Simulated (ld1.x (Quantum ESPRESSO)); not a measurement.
# PBE RRKJ dataset for Nb, scalar-relativistic all-electron reference.

ld1.x (Quantum ESPRESSO) 7.5 was run on this input:

```
&input
   title='Nb', zed=41., rel=1, dft='PBE', iswitch=3,
   config='[Kr] 4d4 5s1 5p0',
   nld=3, rlderiv=3.70, eminld=-5.0, emaxld=5.0, deld=0.02
 /
 &inputp
   pseudotype=2, tm=.false., rho0=0.005, lloc=1,
   nlcc=.true., new_core_ps=.true.,
   file_pseudopw='Nb.UPF', file_wfcaegen='ae.wfc', file_wfcncgen='nc.wfc', file_beta='beta', file_chi='chi'
 /
3
5S  1  0   1.00   0.00  3.40  3.40  0.0
4D  3  2   4.00   0.00  1.95  1.95  0.0
4P  2  1   6.00   0.00  1.70  1.70  0.0
 &test
   configts(1)='4p6 4d4 5s1 5p0'
 /
```

Command:

```bash
ld1.x < Nb.in > Nb.out
```

The program printed (shortened: banner, matrices, multipoles, cross overlaps and the repeated all-electron block are left out):

```
Program LD1 v.7.5
     --------------------------- All-electron run ----------------------------

     Nb
     scalar relativistic calculation

     atomic number is 41.00
     dft =PBE   lsd =0 sic =0 latt =0  beta=0.20 tr2=1.0E-14
     Exchange-correlation= PBE
                           (   1   4   3   4   0   0   0)
     mesh =1227 r(mesh) = 100.62774 a.u. xmin = -7.00 dx = 0.01250
     1 Ry =  13.60569312 eV, c = 137.03599908

     n l     nl                  e(Ry)          e(Ha)          e(eV)
     1 0     1S 1( 2.00)     -1382.4059      -691.2029    -18808.5898
     2 0     2S 1( 2.00)      -193.3636       -96.6818     -2630.8458
     2 1     2P 1( 6.00)      -172.6539       -86.3269     -2349.0758
     3 0     3S 1( 2.00)       -32.2625       -16.1312      -438.9531
     3 1     3P 1( 6.00)       -25.4924       -12.7462      -346.8419
     4 0     4S 1( 2.00)        -4.2918        -2.1459       -58.3934
     4 1     4P 1( 6.00)        -2.5372        -1.2686       -34.5207
     3 2     3D 1(10.00)       -14.4271        -7.2136      -196.2913
     4 2     4D 1( 4.00)        -0.2234        -0.1117        -3.0401
     5 0     5S 1( 1.00)        -0.2927        -0.1463        -3.9817
     5 1     5P 1( 0.00)        -0.0816        -0.0408        -1.1108

     final scf error:  2.7E-15 reached in  33 iterations

     Etot =   -7639.229153 Ry,   -3819.614576 Ha, -103937.007546 eV

     Ekin =    7865.606760 Ry,    3932.803380 Ha,  107017.031802 eV
     Encl =  -18404.451792 Ry,   -9202.225896 Ha, -250405.323176 eV
     Eh   =    3136.952470 Ry,    1568.476235 Ha,   42680.412646 eV
     Exc  =    -237.336591 Ry,    -118.668295 Ha,   -3229.128818 eV

     normalization and overlap integrals

     s(1S/1S) =  1.000000  <r> =   0.0361  <r2> =    0.0018  r(max) =   0.0235
     s(2S/2S) =  1.000000  <r> =   0.1580  <r2> =    0.0294  r(max) =   0.1335
     s(2P/2P) =  1.000000  <r> =   0.1377  <r2> =    0.0232  r(max) =   0.1066
     s(3S/3S) =  1.000000  <r> =   0.4432  <r2> =    0.2251  r(max) =   0.3961
     s(3P/3P) =  1.000000  <r> =   0.4458  <r2> =    0.2314  r(max) =   0.3912
     s(4S/4S) =  1.000000  <r> =   1.1592  <r2> =    1.5246  r(max) =   1.0371
     s(4P/4P) =  1.000000  <r> =   1.3033  <r2> =    1.9519  r(max) =   1.1179
     s(3D/3D) =  1.000000  <r> =   0.4330  <r2> =    0.2261  r(max) =   0.3325
     s(4D/4D) =  1.000000  <r> =   2.2153  <r2> =    6.2771  r(max) =   1.4902
     s(5S/5S) =  1.000000  <r> =   3.7295  <r2> =   16.0135  r(max) =   3.0769
     s(5P/5P) =  1.000000  <r> =   5.4740  <r2> =   35.3447  r(max) =   4.2585

     ------------------------ End of All-electron run ------------------------

     --------------------- Generating NC pseudopotential ---------------------

      Generating local pot.: lloc=1, matching radius rcloc =   1.7000

      Computing core charge for nlcc:

       r > 0.81 : true rho core
      Core charge pseudized with two Bessel functions
      Integrated core pseudo-charge :  13.51

      Wfc   5S  rcut= 3.358  Estimated cut-off energy=        4.05 Ry
      Using 4 Bessel functions for this wfc, rho(0) = 0.005
      This function has    0 nodes for 0 < r <    3.358

      Wfc   4D  rcut= 1.938  Estimated cut-off energy=       61.78 Ry
      This function has    0 nodes for 0 < r <    1.938

     ------------------- End of pseudopotential generation -------------------

     Computing logarithmic derivative in   3.68842
     Computing logarithmic derivative in   3.68842
     Computing the partial wave expansion
     R is outside the sphere for l=    0 j= 0.00
       no projector for channel:   1
     R is outside the sphere for l=    2 j= 0.00

     ---------------------- Testing the pseudopotential ----------------------

     Nb
     scalar relativistic calculation

     atomic number is 41.00   valence charge is 11.00
     dft =PBE   lsd =0 sic =0 latt =0  beta=0.20 tr2=1.0E-14
     mesh =1227 r(mesh) = 100.62774 xmin = -7.00 dx = 0.01250

     n l     nl             e AE (Ry)        e PS (Ry)    De AE-PS (Ry)
     2 1     4P   1( 6.00)       -2.53723       -2.53724        0.00001
     3 2     4D   1( 4.00)       -0.22345       -0.22345        0.00000
     1 0     5S   1( 1.00)       -0.29265       -0.29265        0.00000
     3 1     5P   1( 0.00)       -0.08164       -0.08368        0.00204

     eps = 8.3E-15  iter = 26

     Etot =   -7639.229153 Ry,   -3819.614576 Ha, -103937.007546 eV
     Etotps =  -115.060362 Ry,     -57.530181 Ha,   -1565.475975 eV

     Ekin =      31.894979 Ry,      15.947490 Ha,     433.953300 eV
     Encl =    -157.460840 Ry,     -78.730420 Ha,   -2142.363870 eV
     Ehrt =      62.153435 Ry,      31.076717 Ha,     845.640561 eV
     Ecxc =     -51.605738 Ry,     -25.802869 Ha,    -702.131828 eV
     (Ecc =     -38.658550 Ry,     -19.329275 Ha,    -525.976361 eV)
     Epseu=      -0.042198 Ry,      -0.021099 Ha,      -0.574137 eV

     ---------------------- End of pseudopotential test ----------------------
```

Note: ghost state, extra bound levels that the all-electron valence spectrum of the same l lacks: s at -23.5 eV. A true bound ghost makes a file unfit for plane-wave use.

Generation and configuration tests took about 1.4 s on one core of a shared server CPU.

Transferability test of the new file with ld1.x, input:

```
&input
   title='Nb', zed=41., rel=1, dft='PBE', iswitch=2,
   config='[Kr] 4d4 5s1 5p0'
 /
 &test
   file_pseudo='Nb.UPF', nconf=8,
   configts(1)='4p6 4d4 5s1 5p0',
   configts(2)='4p6 4d4 5s0 5p0',
   configts(3)='4p6 4d3 5s0 5p0',
   configts(4)='4p6 4d2 5s0 5p0',
   configts(5)='4p5 4d4 5s1 5p0',
   configts(6)='4p6 4d4 5s0 5p1',
   configts(7)='4p6 4d4 5s0.5 5p0',
   configts(8)='4p6 4d5 5s0 5p0'
 /
```

```bash
ld1.x < Nb.test.in > Nb.test.out
```

Pseudopotential blocks of its output, shortened (energy terms left out):

```
     ---------------------- Testing the pseudopotential ----------------------

     n l     nl             e AE (Ry)        e PS (Ry)    De AE-PS (Ry)
     2 1     4P   1( 6.00)       -2.53723       -2.53724        0.00001
     3 2     4D   1( 4.00)       -0.22345       -0.22345        0.00000
     1 0     5S   1( 1.00)       -0.29265       -0.29265        0.00000
     3 1     5P   1( 0.00)       -0.08164       -0.08368        0.00204

     eps = 5.0E-15  iter = 24

     Etot =   -7639.229153 Ry,   -3819.614576 Ha, -103937.007546 eV
     Etotps =  -115.060365 Ry,     -57.530182 Ha,   -1565.476014 eV

     ---------------------- End of pseudopotential test ----------------------

          ---------------------- Testing the pseudopotential ----------------------

     n l     nl             e AE (Ry)        e PS (Ry)    De AE-PS (Ry)
     2 1     4P   1( 6.00)       -3.01133       -3.00945       -0.00187
     3 2     4D   1( 4.00)       -0.68415       -0.68402       -0.00013
     1 0     5S   1( 0.00)       -0.69244       -0.69336        0.00093
     3 1     5P   1( 0.00)       -0.42277       -0.42703        0.00426

     eps = 8.7E-15  iter = 25

     Etot =   -7638.741336 Ry,   -3819.370668 Ha, -103930.370459 eV
     Etotps =  -114.572057 Ry,     -57.286028 Ha,   -1558.832243 eV
     dEtot_ae =       0.487817 Ry
     dEtot_ps =       0.488308 Ry,   Delta E=      -0.000491 Ry

     ---------------------- End of pseudopotential test ----------------------

          ---------------------- Testing the pseudopotential ----------------------

     n l     nl             e AE (Ry)        e PS (Ry)    De AE-PS (Ry)
     2 1     4P   1( 6.00)       -3.81260       -3.81110       -0.00150
     3 2     4D   1( 3.00)       -1.40379       -1.40392        0.00013
     1 0     5S   1( 0.00)       -1.24362       -1.24335       -0.00027
     3 1     5P   1( 0.00)       -0.89815       -0.90686        0.00871  !

     eps = 9.2E-16  iter = 40

     Etot =   -7637.709395 Ry,   -3818.854697 Ha, -103916.330190 eV
     Etotps =  -113.540239 Ry,     -56.770120 Ha,   -1544.793656 eV
     dEtot_ae =       1.519758 Ry
     dEtot_ps =       1.520125 Ry,   Delta E=      -0.000368 Ry

     ---------------------- End of pseudopotential test ----------------------

          ---------------------- Testing the pseudopotential ----------------------

     n l     nl             e AE (Ry)        e PS (Ry)    De AE-PS (Ry)
     2 1     4P   1( 6.00)       -4.75007       -4.75049        0.00041
     3 2     4D   1( 2.00)       -2.24874       -2.25019        0.00144
     1 0     5S   1( 0.00)       -1.87832       -1.87352       -0.00480
     3 1     5P   1( 0.00)       -1.46106       -1.47730        0.01624  !

     eps = 5.5E-15  iter = 16

     Etot =   -7635.892190 Ry,   -3817.946095 Ha, -103891.605858 eV
     Etotps =  -111.722323 Ry,     -55.861162 Ha,   -1520.059643 eV
     dEtot_ae =       3.336963 Ry
     dEtot_ps =       3.338042 Ry,   Delta E=      -0.001079 Ry

     ---------------------- End of pseudopotential test ----------------------

          ---------------------- Testing the pseudopotential ----------------------

     n l     nl             e AE (Ry)        e PS (Ry)    De AE-PS (Ry)
     2 1     4P   1( 5.00)       -3.34492       -3.35940        0.01448  !
     3 2     4D   1( 4.00)       -0.91365       -0.91792        0.00427
     1 0     5S   1( 1.00)       -0.79171       -0.78813       -0.00358
     3 1     5P   1( 0.00)       -0.48826       -0.49649        0.00823  !

     eps = 8.1E-15  iter = 25

     Etot =   -7636.307646 Ry,   -3818.153823 Ha, -103897.258426 eV
     Etotps =  -112.130926 Ry,     -56.065463 Ha,   -1525.618963 eV
     dEtot_ae =       2.921506 Ry
     dEtot_ps =       2.929439 Ry,   Delta E=      -0.007933 Ry

     ---------------------- End of pseudopotential test ----------------------

          ---------------------- Testing the pseudopotential ----------------------

     n l     nl             e AE (Ry)        e PS (Ry)    De AE-PS (Ry)
     2 1     4P   1( 6.00)       -2.62964       -2.62444       -0.00520  !
     3 2     4D   1( 4.00)       -0.30687       -0.30415       -0.00271
     1 0     5S   1( 0.00)       -0.35182       -0.35070       -0.00111
     3 1     5P   1( 1.00)       -0.12887       -0.12993        0.00106

     eps = 8.7E-15  iter = 22

     Etot =   -7639.012213 Ry,   -3819.506106 Ha, -103934.055931 eV
     Etotps =  -114.845507 Ry,     -57.422753 Ha,   -1562.552719 eV
     dEtot_ae =       0.216940 Ry
     dEtot_ps =       0.214858 Ry,   Delta E=       0.002081 Ry

     ---------------------- End of pseudopotential test ----------------------

          ---------------------- Testing the pseudopotential ----------------------

     n l     nl             e AE (Ry)        e PS (Ry)    De AE-PS (Ry)
     2 1     4P   1( 6.00)       -2.76193       -2.76114       -0.00079
     3 2     4D   1( 4.00)       -0.44328       -0.44321       -0.00007
     1 0     5S   1( 0.50)       -0.48563       -0.48598        0.00035
     3 1     5P   1( 0.00)       -0.24426       -0.24732        0.00306

     eps = 4.3E-15  iter = 21

     Etot =   -7639.035245 Ry,   -3819.517623 Ha, -103934.369304 eV
     Etotps =  -114.866335 Ry,     -57.433167 Ha,   -1562.836100 eV
     dEtot_ae =       0.193907 Ry
     dEtot_ps =       0.194030 Ry,   Delta E=      -0.000123 Ry

     ---------------------- End of pseudopotential test ----------------------

          ---------------------- Testing the pseudopotential ----------------------

     n l     nl             e AE (Ry)        e PS (Ry)    De AE-PS (Ry)
     2 1     4P   1( 6.00)       -2.41238       -2.41094       -0.00144
     3 2     4D   1( 5.00)       -0.14045       -0.14058        0.00013
     1 0     5S   1( 0.00)       -0.25480       -0.25547        0.00067
     3 1     5P   1( 0.00)       -0.06511       -0.06672        0.00161

     eps = 8.4E-15  iter = 23

     Etot =   -7639.135845 Ry,   -3819.567922 Ha, -103935.738028 eV
     Etotps =  -114.966530 Ry,     -57.483265 Ha,   -1564.199330 eV
     dEtot_ae =       0.093308 Ry
     dEtot_ps =       0.093835 Ry,   Delta E=      -0.000527 Ry

     ---------------------- End of pseudopotential test ----------------------
```
